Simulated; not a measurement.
Program: an electronic-structure code.

Input file:

```yaml
crystal:
  periodic: [false, false, false]
  atoms:
    - { symbol: B, position_ang: [0.042893, -0.132662, 0.163582] }
    - { symbol: F, position_ang: [0.215593, 0.655153, 1.278524] }
    - { symbol: H, position_ang: [0.968747, -0.114598, -0.641269] }
    - { symbol: F, position_ang: [-1.215976, -0.03631, -0.383747] }
    - { symbol: "N", position_ang: [0.053851, -1.68386, 0.799235] }
    - { symbol: H, position_ang: [-0.095831, -2.37841, 0.066978] }
    - { symbol: H, position_ang: [0.940683, -1.881268, 1.2635] }
    - { symbol: H, position_ang: [-0.698959, -1.767546, 1.486195] }
basis:
  gaussian: { orbitals: def2-SVP }
hamiltonian:
  xc: pbe0
neb:
  order_check: false
  images: 9
  f_tol: 0.05
  max_iterations: 8
  optimiser: lbfgs
  climbing: immediate
  final_atoms:
    - { symbol: B, position_ang: [0.10068218, -0.57563293, -0.36623674] }
    - { symbol: F, position_ang: [-0.38071225, 0.19544898, 2.35044932] }
    - { symbol: H, position_ang: [1.06556872, 0.11898405, -0.55715117] }
    - { symbol: F, position_ang: [-1.06630733, -0.26748338, -0.91655422] }
    - { symbol: "N", position_ang: [0.18069034, -1.72452728, 0.45415527] }
    - { symbol: H, position_ang: [-0.57237291, -2.40497178, 0.47246613] }
    - { symbol: H, position_ang: [1.07839812, -2.09983429, 0.73426261] }
    - { symbol: H, position_ang: [-0.19494588, -0.58148436, 1.8616068] }
  initial_path:
    images:
      - { positions_ang: [[0.042893, -0.132662, 0.163582], [0.215593, 0.655153, 1.278524], [0.968747, -0.114598, -0.641269], [-1.215976, -0.03631, -0.383747], [0.053851, -1.68386, 0.799235], [-0.095831, -2.37841, 0.066978], [0.940683, -1.881268, 1.2635], [-0.698959, -1.767546, 1.486195]] }
      - { positions_ang: [[0.02429233, -0.10903894, 0.12672061], [0.16797709, 0.52926462, 1.35253144], [0.96886485, -0.08814911, -0.63974037], [-1.21333755, -0.04546369, -0.43905836], [0.06641339, -1.69680702, 0.75976487], [-0.15171414, -2.41108185, 0.0734878], [0.89339524, -1.8948218, 1.30303286], [-0.54489021, -1.62340321, 1.49625916]] }
      - { positions_ang: [[0.00569167, -0.08541589, 0.08985922], [0.12036118, 0.40337624, 1.42653887], [0.9689827, -0.06170023, -0.63821175], [-1.21069909, -0.05461737, -0.49436973], [0.07897578, -1.70975403, 0.72029474], [-0.20759729, -2.44375369, 0.07999761], [0.84610748, -1.9083756, 1.34256573], [-0.39082142, -1.47926042, 1.50632331]] }
      - { positions_ang: [[-0.012909, -0.06179283, 0.05299782], [0.07274527, 0.27748786, 1.50054631], [0.96910055, -0.03525134, -0.63668312], [-1.20806064, -0.06377106, -0.54968109], [0.09153817, -1.72270105, 0.68082461], [-0.26348043, -2.47642554, 0.08650741], [0.79881971, -1.9219294, 1.38209859], [-0.23675264, -1.33511763, 1.51638747]] }
      - { positions_ang: [[-0.03150967, -0.03816978, 0.01613643], [0.02512936, 0.15159947, 1.57455375], [0.9692184, -0.00880245, -0.63515449], [-1.20542218, -0.07292475, -0.60499246], [0.10410056, -1.73564807, 0.64135448], [-0.31936357, -2.50909739, 0.09301721], [0.75153195, -1.9354832, 1.42163145], [-0.08268385, -1.19097484, 1.52645163]] }
      - { positions_ang: [[-0.05011033, -0.01454672, -0.02072496], [-0.02248655, 0.02571109, 1.64856118], [0.96933625, 0.01764644, -0.63362587], [-1.20278373, -0.08207844, -0.66030382], [0.11666296, -1.74859508, 0.60188435], [-0.37524672, -2.54176923, 0.09952702], [0.70424419, -1.94903701, 1.46116431], [0.07138494, -1.04683205, 1.53651578]] }
      - { positions_ang: [[-0.01995183, -0.12676397, -0.08982732], [-0.09413169, 0.05965867, 1.78893881], [0.98858274, 0.03791396, -0.61833093], [-1.17548845, -0.11915943, -0.7115539], [0.12946843, -1.74378152, 0.57233853], [-0.41467195, -2.51440974, 0.17411484], [0.77907497, -1.97919646, 1.31578397], [0.01811878, -0.95376251, 1.60153399]] }
      - { positions_ang: [[0.01020667, -0.23898121, -0.15892967], [-0.16577683, 0.09360625, 1.92931644], [1.00782924, 0.05818148, -0.60303599], [-1.14819317, -0.15624042, -0.76280398], [0.14227391, -1.73896796, 0.54279272], [-0.45409719, -2.48705025, 0.24870266], [0.85390576, -2.00935592, 1.17040363], [-0.03514739, -0.86069297, 1.66655219]] }
      - { positions_ang: [[0.04036518, -0.35119845, -0.22803203], [-0.23742197, 0.12755382, 2.06969407], [1.02707573, 0.078449, -0.58774105], [-1.12089789, -0.19332141, -0.81405406], [0.15507938, -1.7341544, 0.5132469], [-0.49352243, -2.45969076, 0.32329049], [0.92873655, -2.03951537, 1.02502329], [-0.08841355, -0.76762344, 1.73157039]] }
      - { positions_ang: [[0.07052368, -0.46341569, -0.29713439], [-0.30906711, 0.1615014, 2.2100717], [1.04632223, 0.09871653, -0.57244611], [-1.09360261, -0.2304024, -0.86530414], [0.16788486, -1.72934084, 0.48370109], [-0.53294767, -2.43233127, 0.39787831], [1.00356733, -2.06967483, 0.87964295], [-0.14167971, -0.6745539, 1.7965886]] }
      - { positions_ang: [[0.10068218, -0.57563293, -0.36623674], [-0.38071225, 0.19544898, 2.35044932], [1.06556872, 0.11898405, -0.55715117], [-1.06630733, -0.26748338, -0.91655422], [0.18069034, -1.72452728, 0.45415527], [-0.57237291, -2.40497178, 0.47246613], [1.07839812, -2.09983429, 0.73426261], [-0.19494588, -0.58148436, 1.8616068]] }
  n_images: 5
```

Launched with:

```bash
$ dft run input.yaml --threads 1 --pin off --max-ram 2048MiB --backend cpu --events-out ev --progress --plain --runs-dir out
```

Problem. What happens when this is run?

Solution. The program refused the input.

```
Error: YAML parse error: error: line 45 column 3: unknown field `n_images`, expected one of images, spring, climbing, order_check, relax_end_points, f_tol, exx_force_gate, max_iterations, max_displacement, density_extrapolation, optimiser, initial_path, freeze_fraction, magnetization_jump, magnetization_bend, levels_near_fermi, parallel_images, constraints, final_atoms
  --> <input>:45:3
   |
43 |       - { positions_ang: [[0.07052368, -0.46341569, -0.29713439], […
44 |       - { positions_ang: [[0.10068218, -0.57563293, -0.36623674], […
45 |   n_images: 5
   |   ^ unknown field `n_images`, expected one of images, spring, climbing, order_check, relax_end_points, f_tol, exx_force_gate, max_iterations, max_displacement, density_extrapolation, optimiser, initial_path, freeze_fraction, magnetization_jump, magnetization_bend, levels_near_fermi, parallel_images, constraints, final_atoms
```

Time and hardware: the PBE0/def2-SVP path search behind this (8 atoms in its input) lasted 0.03 s of wall time on one thread of Arm Neoverse V2. The host was shared, so the time is rough. The program was a development build.
